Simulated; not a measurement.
# A barrier at the coupled-cluster level

Start structure (SiNH3OF2, singlet), relaxed at PBE0-D4/def2-TZVP:

```tsv
atom	x (Å)	y (Å)	z (Å)
Si1	-0.4931	0.1666	0.1998
N2	1.1885	0.0776	0.1241
O3	-1.2113	-0.9200	-0.7613
H4	-0.9137	-0.9648	-1.6706
F5	-0.8719	1.6596	-0.1683
F6	-1.1250	-0.1017	1.6238
H7	1.6722	-0.7904	0.2825
H8	1.7541	0.8731	0.3700
```

The step: SiNH₃OF₂ ([NH2][Si]([OH])([F])[F]) → SiOF₂ ([O][Si]([F])[F]) + NH₃ (still joined by a long Si–N bond); bonds formed: N2–H4; bonds broken: O3–H4; bonds weakened to dative contacts: Si1–N2. Basis: def2-TZVPP and def2-QZVPP; cores frozen in the correlated methods. Extrapolation: Hartree–Fock as exp(−7.88 √X), correlation as X^−2.97. Energies below are by CCSD(T) at an estimated basis limit (MP2 extrapolated from triple and quadruple zeta, plus CCSD(T) − MP2 in triple zeta).

(1) What are the electronic barrier and the energy of the step, from the start structure to the end structure? (To be estimated.)

T1 diagnostic: at most 0.013. The end structure is not quite a true minimum (one mode of 79i cm⁻¹).

Answers

(1) By the calculation: Barrier 188.2 kJ/mol; step energy 122.2 kJ/mol (uphill); reverse barrier, their difference, 66.0 kJ/mol. Barrier and step energy count from the start structure, the reverse barrier from the end structure.

The saddle point: One imaginary mode of 1393i cm⁻¹.
```tsv
pair	start (Å)	saddle (Å)	end (Å)
N2–H4	2.95	1.24	1.02
Si1–N2	1.69	1.83	1.92
O3–H4	0.96	1.39	2.64
```

Zero-point energy (harmonic, PBE0-D4): ZPE is 124.3 kJ/mol at the start and 117.9 kJ/mol at the saddle, so the barrier goes from 188.2 to 181.8 kJ/mol.

First-order rate constant out of the start structure at 498 K by transition-state theory, with harmonic vibrational free energies alone and no tunnelling: ΔA‡ = 187.1 kJ/mol, so k = (kB T/h) exp(−ΔA‡/kB T) ≈ 10^-7 s⁻¹ (an order of magnitude at best: rotation, the number of equivalent paths and anharmonicity are left out).

Labels in which every atom is bracketed show which atoms are joined, not bond orders.

For scale, one of the runs: CCSD(T)/def2-TZVPP, 208 basis functions, launched by `dft run in.yaml --threads 4 --pin off --events-out ev --progress --plain --max-ram 9574MiB`. The run took 76 s on 4 CPU threads of an Arm Neoverse V1 (shared host), with 3 GiB of host memory at its peak.
